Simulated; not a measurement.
**Molecular dynamics of H3N + H7OSi2, charge +1**

Input:

```yaml
crystal:
  periodic: [false, false, false]
  atoms:
    - { symbol: "N", position_ang: [-0.260319, 0.131187, -2.116582] }
    - { symbol: H, position_ang: [-0.593684, 1.076625, -2.459907] }
    - { symbol: H, position_ang: [-0.951894, -0.573648, -2.500841] }
    - { symbol: H, position_ang: [-0.156686, 0.080994, -0.806309] }
    - { symbol: H, position_ang: [0.653188, -0.055371, -2.620337] }
    - { symbol: Si, position_ang: [-0.623656, -1.400536, 1.1529] }
    - { symbol: O, position_ang: [-0.080761, 0.047874, 0.342315] }
    - { symbol: Si, position_ang: [0.899444, 1.2623, 1.126059] }
    - { symbol: H, position_ang: [-1.337754, -0.959099, 2.343275] }
    - { symbol: H, position_ang: [0.558456, -2.189654, 1.481566] }
    - { symbol: H, position_ang: [-1.473387, -2.048003, 0.165598] }
    - { symbol: H, position_ang: [2.209698, 0.673081, 1.379868] }
    - { symbol: H, position_ang: [0.205425, 1.611036, 2.358181] }
    - { symbol: H, position_ang: [0.951732, 2.343414, 0.154111] }
total_charge: 1
basis:
  gaussian: { orbitals: STO-3G }
hamiltonian:
  xc: pbe
  dispersion: d4
md:
  timestep: 1.0
  n_steps: 225
  ensemble: nvt_langevin
  temperature: 300.0
  initial_velocities: maxwell_boltzmann
  seed: 899752
  friction: 0.02
scf:
  lower_state_search: "off"
```

Run as:

```bash
$ dft run input.yaml --threads 1 --pin off --max-ram 2048MiB --backend cpu --events-out ev --progress --plain --runs-dir out
```

It starts from a relaxed structure.

Output, in part (step lines, the closing report, with atoms numbered from 0; the dipole of an ion depends on the origin):

```
md step     0: t =     0.00 fs  T =   278.6 K  F+E_penalty+E_count = -19208.55351532 eV  E_kin = 0.504114 eV  (13 SCF iters)
[... lines left out ...]
Total energy: -19208.06570760 eV, -705.8833950597 hartree
Atom 0 at    -0.153088     0.420296    -1.876154 Å, force    -2.532395     1.730681    -0.292176 eV/Å
Atom 1 at    -0.973544     1.126893    -1.989108 Å, force     1.192706    -0.613722    -0.364749 eV/Å
Atom 2 at    -0.483389    -0.447601    -2.329802 Å, force    -0.351934    -1.135296    -0.288714 eV/Å
Atom 3 at     0.050828     0.376654    -0.660477 Å, force     0.086424    -0.920962     0.298339 eV/Å
Atom 4 at     0.652452     0.727179    -2.422935 Å, force     1.334718     0.925684    -1.055386 eV/Å
Atom 5 at    -0.570131    -1.457558     0.857641 Å, force     0.291060     0.427196     1.173977 eV/Å
Atom 6 at     0.138166     0.091539     0.426408 Å, force     0.048448     0.036196     1.925909 eV/Å
Atom 7 at     0.885509     1.280144     1.503499 Å, force     1.454890    -0.325134    -1.203689 eV/Å
Atom 8 at     0.549184    -2.158970     1.435244 Å, force     0.278658    -0.373797     0.077596 eV/Å
Atom 9 at    -1.009610    -2.074050    -0.373161 Å, force    -0.208667     0.122159    -0.250082 eV/Å
Atom 10 at    -1.586012    -1.303345     1.930714 Å, force     0.211884     0.156520    -0.703277 eV/Å
Atom 11 at     1.829107     0.667610     2.478387 Å, force    -0.777952     0.029714    -0.362942 eV/Å
Atom 12 at    -0.176190     2.078831     2.037583 Å, force    -0.493795     0.264013     0.460685 eV/Å
Atom 13 at     1.686464     2.049098     0.505508 Å, force    -0.534045    -0.323252     0.584510 eV/Å
Dipole moment:    -0.218131     0.182401    -0.996355 e Å
```

The steps, from the saved trajectory:

```tsv
time (fs)	T (K)	potential energy less start (eV)
0	279	0.000
7	139	0.330
14	219	0.254
21	163	0.339
28	158	0.354
35	183	0.369
42	212	0.361
49	264	0.453
56	295	0.461
63	305	0.529
70	313	0.529
77	302	0.431
84	317	0.434
91	269	0.564
98	366	0.368
105	273	0.486
112	350	0.313
119	276	0.481
126	249	0.525
133	333	0.340
140	208	0.404
147	245	0.435
154	187	0.460
161	273	0.370
168	126	0.524
175	325	0.272
182	180	0.559
189	258	0.462
196	315	0.459
203	268	0.514
210	337	0.334
217	244	0.531
224	284	0.452
```

All steps were run. The mean temperature of the second half is 11 % below the set value. A run of 0.23 ps of so small a system gives no equilibrium averages. Limits of this set-up: minimal basis.

No bond is clearly made or broken; grazing contacts change: N1–H4 1.32 → 1.23 Å. It ends as one piece, H10NOSi2 (total charge +1). Pairs count as bonded within 1.25 times the sum of covalent radii (0.12 Å more for H–H).

Last frame:

```xyz
14
Properties=species:S:1:pos:R:3
N -0.153 0.420 -1.876
H -0.974 1.127 -1.989
H -0.483 -0.448 -2.330
H 0.051 0.377 -0.660
H 0.652 0.727 -2.423
Si -0.570 -1.458 0.858
O 0.138 0.091 0.426
Si 0.885 1.280 1.504
H 0.549 -2.159 1.435
H -1.010 -2.074 -0.373
H -1.586 -1.303 1.931
H 1.829 0.668 2.478
H -0.176 2.079 2.038
H 1.687 2.049 0.505
```

Time of the run: 5.3 min on 1 thread of AMD EPYC 7B13 (Zen 3), with other jobs on the host, peak memory 0.11 GiB.
